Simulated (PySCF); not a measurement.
A series of related molecules.

All values: CAM-B3LYP/def2-SVPD (PySCF) at PBE0-D3(BJ)/def2-SVP geometries, gas phase, one conformer each. Core orbitals are frozen in the response; Δα² is half the sum of the squared differences of the principal polarisabilities.

(1) Rank by polarisability anisotropy Δα, lowest first.
A. Cu(py)(SH) (`[SH][Cu]<-[n]1ccccc1`)
B. Cu(py)Me (`[CH3][Cu]<-[n]1ccccc1`)
C. Cu(py)(SiH3) (`[SiH3][Cu]<-[n]1ccccc1`)
D. Cu(py)H (`[H][Cu]<-[n]1ccccc1`)
E. Cu(py)(NH2) (`[NH2][Cu]<-[n]1ccccc1`)

(2) Rank by HOMO–LUMO gap, lowest first.
A. Cu(py)(NH2) (`[NH2][Cu]<-[n]1ccccc1`)
B. Cu(py)(SH) (`[SH][Cu]<-[n]1ccccc1`)
C. Cu(py)Me (`[CH3][Cu]<-[n]1ccccc1`)
D. Cu(py)(SiH3) (`[SiH3][Cu]<-[n]1ccccc1`)

(3) Rank by mean static polarisability, highest first.
A. `[NH2][Cu]<-[n]1ccccc1` (Cu(py)(NH2))
B. `[H][Cu]<-[n]1ccccc1` (Cu(py)H)
C. `[CH3][Cu]<-[n]1ccccc1` (Cu(py)Me)
D. `[SH][Cu]<-[n]1ccccc1` (Cu(py)(SH))
E. `[SiH3][Cu]<-[n]1ccccc1` (Cu(py)(SiH3))

Answers

(1) D (7.35 Å³), B (9.04 Å³), E (9.28 Å³), A (10.61 Å³), C (10.92 Å³).

(2) A (5.29 eV), B (5.48 eV), C (5.76 eV), D (5.91 eV).

(3) E (18.59 Å³), D (16.85 Å³), C (15.55 Å³), A (14.98 Å³), B (13.96 Å³).

All values together:

```json
{"SMILES": "[H][Cu]<-[n]1ccccc1", "formula": "C5H6CuN", "μ (D)": "8.27", "HOMO (eV)": "-6.87", "LUMO (eV)": "-0.92", "α (Å³)": "13.96", "Δα (Å³)": "7.35", "electrons": "72", "α per electron (Å³)": "0.194"}
{"SMILES": "[NH2][Cu]<-[n]1ccccc1", "formula": "C5H7CuN2", "μ (D)": "8.21", "HOMO (eV)": "-6.23", "LUMO (eV)": "-0.93", "α (Å³)": "14.98", "Δα (Å³)": "9.28", "electrons": "80", "α per electron (Å³)": "0.187"}
{"SMILES": "[SH][Cu]<-[n]1ccccc1", "formula": "C5H6CuNS", "μ (D)": "10.27", "HOMO (eV)": "-6.64", "LUMO (eV)": "-1.16", "α (Å³)": "16.85", "Δα (Å³)": "10.61", "electrons": "88", "α per electron (Å³)": "0.191"}
{"SMILES": "[SiH3][Cu]<-[n]1ccccc1", "formula": "C5H8CuNSi", "μ (D)": "10.15", "HOMO (eV)": "-7.01", "LUMO (eV)": "-1.10", "α (Å³)": "18.59", "Δα (Å³)": "10.92", "electrons": "88", "α per electron (Å³)": "0.211"}
{"SMILES": "[CH3][Cu]<-[n]1ccccc1", "formula": "C6H8CuN", "μ (D)": "8.11", "HOMO (eV)": "-6.64", "LUMO (eV)": "-0.89", "α (Å³)": "15.55", "Δα (Å³)": "9.04", "electrons": "80", "α per electron (Å³)": "0.194"}
```

Conformers: `[H][Cu]<-[n]1ccccc1` (singlet state); `[NH2][Cu]<-[n]1ccccc1` (singlet state); `[SH][Cu]<-[n]1ccccc1` (singlet state); `[SiH3][Cu]<-[n]1ccccc1` (singlet state); `[CH3][Cu]<-[n]1ccccc1` (singlet state).

Cost: 5 timed runs behind this (TDDFT CAM-B3LYP/def2-SVPD; inputs of 13 to 16 atoms) took 77 s to 3.7 min of wall time each (median 1.8 min), on one thread of Arm Neoverse V1 or Intel Xeon at 2.5 GHz. The hosts were shared with other jobs, which can slow a run.
